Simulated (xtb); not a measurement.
Someone meant to run GFN2-xTB (xtb 6.7.1) on C$_{6}$H$_{12}$O$_{3}$ (SMILES COCC(C)OC(C)=O), singlet, geometry from GFN2-xTB, atoms displaced at random by about 0.06 Å a coordinate.

Input for xtb:
```
$ xtb mol.xyz --gfn 2 --chrg 0 --uhf 0 --hess --json

# file mol.xyz
21

C      3.26150616     1.06878684     0.16437840
O      2.29423618    -0.06251665     0.30354547
C      1.08518463     0.36934968    -0.33956810
C     -0.02350252    -0.85695007     0.17849877
C      0.60518339    -2.12290050    -0.32817843
O     -1.18606657    -0.40383998    -0.42839583
C     -1.97055578     0.31129783     0.21336791
C     -3.13553878     0.58628067    -0.56582890
O     -1.68997933     0.96276897     1.08305397
H      2.98772207     2.01753097     0.50003123
H      3.59523308     1.14307549    -0.96092961
H      4.29627146     0.75531816     0.53251138
H      1.24021497     0.24934486    -1.38051679
H      0.66970569     1.28513978     0.10347300
H      0.12103088    -0.67965582     1.29381586
H     -0.19851567    -3.02238357     0.08363846
H      0.61613156    -2.12464447    -1.39579652
H      1.63663666    -2.35708099     0.03374875
H     -3.20463088     0.86904928    -1.56729627
H     -3.90727432     1.31311012     0.00076511
H     -3.79479671    -0.40331438    -0.65865544
```

What the program printed (banner, timings and long lists left out):

```
   ID    Z sym.   atoms
    1    6 C      1, 3-5, 7, 8
    2    8 O      2, 6, 9
    3    1 H      10-21

           -------------------------------------------------
          |                Calculation Setup                |
           -------------------------------------------------

           -------------------------------------------------
          |                 G F N 2 - x T B                 |
           -------------------------------------------------

          ...................................................
          :                      SETUP                      :
          :.................................................:
          :  # basis functions                  48          :
          :  # atomic orbitals                  48          :
          :  # shells                           30          :
          :  # electrons                        54          :
          :  max. iterations                   250          :
          :  Hamiltonian                  GFN2-xTB          :
          :  restarted?                      false          :
          :  GBSA solvation                  false          :
          :  PC potential                    false          :
          :  electronic temp.          300.0000000     K    :
          :  accuracy                    1.0000000          :
          :  -> integral cutoff          0.2500000E+02      :
          :  -> integral neglect         0.1000000E-07      :
          :  -> SCF convergence          0.1000000E-05 Eh   :
          :  -> wf. convergence          0.1000000E-03 e    :
          :  Broyden damping             0.4000000          :
          :  net charge                          0          :
          :  unpaired electrons                  0          :
          ...................................................

 iter      E             dE          RMSdq      gap      omega  full diag
   1    -31.3058706 -0.313059E+02  0.432E+00    6.54       0.0  T
   2    -31.3809483 -0.750777E-01  0.228E+00    5.65       1.0  T
   3    -31.3823964 -0.144815E-02  0.106E+00    5.80       1.0  T
   4    -31.3832845 -0.888041E-03  0.156E-01    5.57       1.0  T
   5    -31.3834660 -0.181498E-03  0.816E-02    5.64       1.0  T
   6    -31.3834785 -0.124827E-04  0.369E-02    5.66       1.0  T
   7    -31.3834860 -0.754673E-05  0.860E-03    5.66       2.5  T
   8    -31.3834862 -0.200751E-06  0.256E-03    5.65       8.5  T
[...]
         :: total energy             -31.049559792872 Eh    ::
[...]
       5    284.43    -0.44927 ( 99.90%)    -0.54151 (  0.10%)    -0.44936
   ------------------------------------------------------------------------

   temp. (K)  partition function   enthalpy   heat capacity  entropy
                                   cal/mol     cal/K/mol   cal/K/mol   J/K/mol
 298.15  VIB   334.                 3855.433     26.401     22.426
         ROT  0.633E+06              888.752      2.981     29.529
         INT  0.212E+09             4744.185     29.382     51.954
         TR   0.147E+28             1481.254      4.968     40.531
         TOT                        6225.4389    34.3499    92.4852   386.9579

       T/K    H(0)-H(T)+PV         H(T)/Eh          T*S/Eh         G(T)/Eh
   ------------------------------------------------------------------------
    298.15    0.992087E-02    0.176315E+00    0.439427E-01    0.132372E+00
   ------------------------------------------------------------------------

         :::::::::::::::::::::::::::::::::::::::::::::::::::::
         ::                  THERMODYNAMIC                  ::
         :::::::::::::::::::::::::::::::::::::::::::::::::::::
         :: total free energy         -30.917187406871 Eh   ::
         ::.................................................::
         :: total energy              -31.049559793158 Eh   ::
         :: zero point energy           0.166394203717 Eh   ::
         :: G(RRHO) w/o ZPVE           -0.034021817430 Eh   ::
         :: G(RRHO) contrib.            0.132372386286 Eh   ::
         :::::::::::::::::::::::::::::::::::::::::::::::::::::
imag cut-off (cm-1) :    5.00
 found            3  significant imaginary frequencies
 writing imag mode distorted coords to xtbhess.xyz
 for further optimization.

           -------------------------------------------------
          | TOTAL ENERGY              -31.049559793158 Eh   |
          | TOTAL ENTHALPY            -30.873244721009 Eh   |
          | TOTAL FREE ENERGY         -30.917187406871 Eh   |
          | GRADIENT NORM               0.379292591694 Eh/α |
          | HOMO-LUMO GAP               5.652454834942 eV   |
           -------------------------------------------------
########################################################################
[WARNING] Runtime exception occurred
-1- hessian_numhess: Hessian on incompletely optimized geometry!
########################################################################

normal termination of xtb
```

### Question
Why isn't this the intended calculation, and what should change?

### Answer
--hess was run on a geometry that wasn't optimised. The run ends without an error, but with the wrong result: -31.04956 Eh against -31.17324 Eh for the correct input (77.6 kcal/mol). Signs: gap 5.65 eV in place of 4.77 eV; gradient norm 0.379 Eh/bohr in place of 0.001 Eh/bohr. Mend: use --ohess. Here that run still leaves one small imaginary mode (33i cm⁻¹, against three of up to 400i cm⁻¹ before), so for a true minimum optimise further from the distorted geometry in xtbhess.xyz.
```diff
-$ xtb mol.xyz --gfn 2 --chrg 0 --uhf 0 --hess --json
+$ xtb mol.xyz --gfn 2 --chrg 0 --uhf 0 --ohess --json
```
